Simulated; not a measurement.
Family: H-ended Ge [110] rods of face-fused adamantane cages. Isolated molecules, 0 K electronic values unless said otherwise. Each species was relaxed from one start; no search for lower structures was made at this level.

Calculation: the program with PBE0-D3(BJ)/def2-SVP // PBE-D3(BJ)/def2-SVP.

```tsv
species	dipole moment (D)	HOMO–LUMO gap (eV)	LUMO (eV)
Ge10H16 rod of 1 cage	0.00	6.85	-0.72
Ge14H20 rod of 2 cages	0.00	6.22	-0.83
Ge18H24 rod of 3 cages	0.06	5.69	-1.14
```
